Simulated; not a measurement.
Polarisabilities and homonuclear dispersion coefficients (atomic units). Method: scalar-relativistic Kohn-Sham, LB94 model potential, spin-polarised, spherical densities, finite nucleus; open shells are filled with parallel spins first (spin-orbit coupling, left out, can overturn this in heavy ions); Fermi nuclear charge, rms radius of each element as measured or else 0.836 A^(1/3) + 0.57 fm; computed with a radial shooting solver on a logarithmic mesh with Libxc functionals. Response by self-consistent Sternheimer equations with the Hartree and adiabatic LDA kernel, the relativistic mass of each level held fixed and spin-orbit coupling left out. For heavy and open-shell atoms this level of theory can miss by tens of per cent. "Uncoupled" leaves out the induced potential. Quadrupole and octupole values are given only where no p, d or f shell is open.

species	configuration	alpha1 (bohr^3)	alpha1, uncoupled	alpha2 (bohr^5)	alpha3 (bohr^7)	C6	C8	recommended alpha1
Os+	[Xe] 4f14 5d6 6s1	23.67	41.19	-	-	190.2	-	-
Al	[Ne] 3s2 3p1	57.23	84.16	-	-	480.0	-	57.8 +/- 1
Rf+	[Rn] 5f14 6d1 7s2	36.58	64.83	-	-	364.4	-	-
Tl3+	[Xe] 4f14 5d10	5.243	8.557	20.37	73.93	30.82	438.4	-
Md	[Rn] 5f13 7s2	76.09	131.9	-	-	918.1	-	109 +/- 20
Sn	[Kr] 4d10 5s2 5p2	49.97	74.12	-	-	508.9	-	53 +/- 6
Cm3+	[Rn] 5f7	8.342	17.85	-	-	60.25	-	-
Cd	[Kr] 4d10 5s2	34.19	65.85	249.0	3431	279.0	11240	46 +/- 2

Recommended values: Schwerdtfeger and Nagle, table of static dipole polarisabilities (2023 update), measured or computed.

Run times: 8 timed runs behind this needed 1.4 to 6.9 s of wall time each (median 4.8 s), on one thread (processor not recorded).
